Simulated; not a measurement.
Isoelectronic series with 46 electrons, all held in the configuration [Kr] 4d10, which need not be the ground one along the series. Method: Dirac Kohn-Sham, BLYP, spin-unpolarised, spherical densities, finite nucleus; Fermi nuclear charge, rms radius of each element as measured or else 0.836 A^(1/3) + 0.57 fm; computed with a radial shooting solver on a logarithmic mesh with Libxc functionals. Total energies (hartree) and mean radii <r> (bohr):

\begin{tabular}{lrrr}
ion & E (hartree) & 4d5/2 & 4d3/2 \\ \hline
Ba10+ & -8114.0955 & 0.7811 & 0.7724 \\
Pm15+ & -9959.6943 & 0.6458 & 0.6381 \\
Dy20+ & -12022.6008 & 0.5533 & 0.5459 \\
Lu25+ & -14311.9277 & 0.4850 & 0.4778 \\
Os30+ & -16838.7117 & 0.4323 & 0.4250 \\
Tl35+ & -19616.1960 & 0.3901 & 0.3828 \\
Rn40+ & -22660.2068 & 0.3556 & 0.3481 \\
Pa45+ & -25991.3954 & 0.3267 & 0.3190 \\
Cm50+ & -29633.5306 & 0.3021 & 0.2942 \\
Md55+ & -33618.1551 & 0.2810 & 0.2728 \\
Sg60+ & -37984.7382 & 0.2626 & 0.2542 \\
Rg65+ & -42784.4018 & 0.2464 & 0.2377 \\
Lv70+ & -48085.8063 & 0.2320 & 0.2231 \\
\end{tabular}

Time and hardware: 13 timed runs behind this took 0.09 s of wall time each, on one thread (processor not recorded).
